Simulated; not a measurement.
The numbers below are computed, except where a source is named.
Isoelectronic series with 5 electrons, all held in the configuration [He] 2s2 2p1, which need not be the ground one along the series. Code: a radial shooting solver on a logarithmic mesh with Libxc functionals. Model: Dirac Kohn-Sham, PBEsol, spin-unpolarised, spherical densities, finite nucleus; open shells are shared between the two j in proportion to 2j + 1; Fermi nuclear charge, rms radius of each element as measured or else 0.836 A^(1/3) + 0.57 fm. Total energies (hartree) and orbital eigenvalues (hartree) (* marks an orbital that is empty in some or all of the ions):

ion	E (hartree)	3p3/2*	3p1/2*	3s1/2*	2p3/2	2p1/2	2s1/2
Sn45+	-3437.67974	-118.3358	-121.1333	-122.8710	-272.3454	-282.1384	-287.4755
I48+	-3888.01501	-134.4740	-138.0849	-139.9581	-308.8803	-321.4870	-327.2399
Ba51+	-4369.7729	-151.6774	-156.2772	-158.2904	-347.7692	-363.7893	-369.9740
Pr54+	-4883.9354	-169.9547	-175.7463	-177.9045	-389.0260	-409.1526	-415.7867
Sm57+	-5431.5546	-189.3151	-196.5326	-198.8406	-432.6656	-457.6966	-464.7972
Tb60+	-6013.9155	-209.7686	-218.6809	-221.1451	-478.7037	-509.5553	-517.1451
Er63+	-6632.2422	-231.3257	-242.2411	-244.8661	-527.1576	-564.8785	-572.9744
Lu66+	-7288.1146	-253.9976	-267.2690	-270.0610	-578.0450	-623.8345	-632.4589
W69+	-7983.2741	-277.7961	-293.8270	-296.7933	-631.3849	-686.6127	-695.7926
Ir72+	-8719.5140	-302.7339	-321.9850	-325.1312	-687.1973	-753.4270	-763.1836
Hg75+	-9498.9420	-328.8244	-351.8219	-355.1530	-745.5035	-824.5195	-834.8727
Bi78+	-10323.9658	-356.0816	-383.4267	-386.9472	-806.3257	-900.1665	-911.1345
Rn81+	-11196.9979	-384.5205	-416.9002	-420.6073	-869.6878	-980.6824	-992.2591
Ac84+	-12121.8055	-414.1566	-452.3592	-456.2605	-935.6133	-1066.434	-1078.650
U87+	-13100.6809	-445.0069	-489.9339	-494.0093	-1004.130	-1157.836	-1170.627
Am90+	-14138.7771	-477.0882	-529.7800	-534.0246	-1075.263	-1255.385	-1268.740
Cf93+	-15241.0315	-510.4190	-572.0774	-576.4822	-1149.040	-1359.663	-1373.558
Md96+	-16411.3504	-545.0189	-617.0318	-621.5431	-1225.492	-1471.345	-1485.600
Rf99+	-17656.3289	-580.9082	-664.8917	-669.4394	-1304.651	-1591.252	-1605.627
Bh102+	-18983.8967	-618.1078	-715.9563	-720.4472	-1386.547	-1720.385	-1734.560

Cost: 20 timed runs behind this took 0.05 to 0.06 s of wall time each (median 0.06 s), on one thread (processor not recorded).
